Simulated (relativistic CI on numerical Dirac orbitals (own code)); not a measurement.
**Slater and spin-orbit integrals, Fm⁴⁴⁺**

These numbers are calculated, not measured: Dirac-Coulomb-Breit CI, orbitals from a KLI potential per configuration, a model potential for QED, unscaled Slater integrals (own radial code, finite nucleus).

Slater integrals F^k, G^k are unscaled and averaged over j, outside the closed core [Ar] 3d10; ζ comes from projecting the Hamiltonian with its Breit term on Σ l·s of the shell.

- 4s²4p⁶4d¹⁰4f¹⁰: F^2(4f,4f) = 375680, F^4(4f,4f) = 245540, F^6(4f,4f) = 179780, ζ(4f) = 47599 cm⁻¹; <r>(4f) = 0.2809, <r^2>(4f) = 0.09008 (bohr units).
- 4s²4p⁶4d⁹4f¹¹: ζ(4d) = 235820, F^2(4f,4f) = 375160, F^4(4f,4f) = 245190, F^6(4f,4f) = 179510, F^2(4d,4f) = 335680, F^4(4d,4f) = 217910, G^1(4d,4f) = 345590, G^3(4d,4f) = 237440, G^5(4d,4f) = 174150, ζ(4f) = 47305 cm⁻¹; <r>(4d) = 0.2991, <r^2>(4d) = 0.1025, <r>(4f) = 0.2812, <r^2>(4f) = 0.09029 (bohr units).
- 4s²4p⁶4d¹⁰4f⁹5s: F^2(4f,4f) = 378110, F^4(4f,4f) = 247230, F^6(4f,4f) = 181050, ζ(4f) = 48296, G^3(4f,5s) = 51991 cm⁻¹; <r>(4f) = 0.2794, <r^2>(4f) = 0.08907, <r>(5s) = 0.497, <r^2>(5s) = 0.2759 (bohr units).

Averages of the first 10 configurations, taken without configuration mixing, which lowers the lowest level and can move excited configurations by several eV; other configurations of the list can lie among them:

```json
{"Configuration": "4s²4p⁶4d¹⁰4f¹⁰", "Parity": "even", "States": "1001", "Average energy above the lowest level (eV)": "50.2"}
{"Configuration": "4s²4p⁶4d⁹4f¹¹", "Parity": "odd", "States": "3640", "Average energy above the lowest level (eV)": "481.8"}
{"Configuration": "4s²4p⁶4d¹⁰4f⁹5s", "Parity": "odd", "States": "4004", "Average energy above the lowest level (eV)": "408.0"}
{"Configuration": "4s²4p⁶4d⁸4f¹²", "Parity": "even", "States": "4095", "Average energy above the lowest level (eV)": "917.0"}
{"Configuration": "4s²4p⁶4d¹⁰4f⁸5s²", "Parity": "even", "States": "3003", "Average energy above the lowest level (eV)": "781.6"}
{"Configuration": "4s²4p⁵4d¹⁰4f¹¹", "Parity": "even", "States": "2184", "Average energy above the lowest level (eV)": "967.3"}
{"Configuration": "4s²4p⁴4d¹⁰4f¹²", "Parity": "even", "States": "1365", "Average energy above the lowest level (eV)": "1885.5"}
{"Configuration": "4s4p⁶4d¹⁰4f¹¹", "Parity": "odd", "States": "728", "Average energy above the lowest level (eV)": "1431.6"}
{"Configuration": "4s²4p⁵4d⁹4f¹²", "Parity": "odd", "States": "5460", "Average energy above the lowest level (eV)": "1399.0"}
{"Configuration": "4p⁶4d¹⁰4f¹²", "Parity": "even", "States": "91", "Average energy above the lowest level (eV)": "2817.1"}
```

Timing: the run behind this took 2.5 s on one thread (processor not recorded).
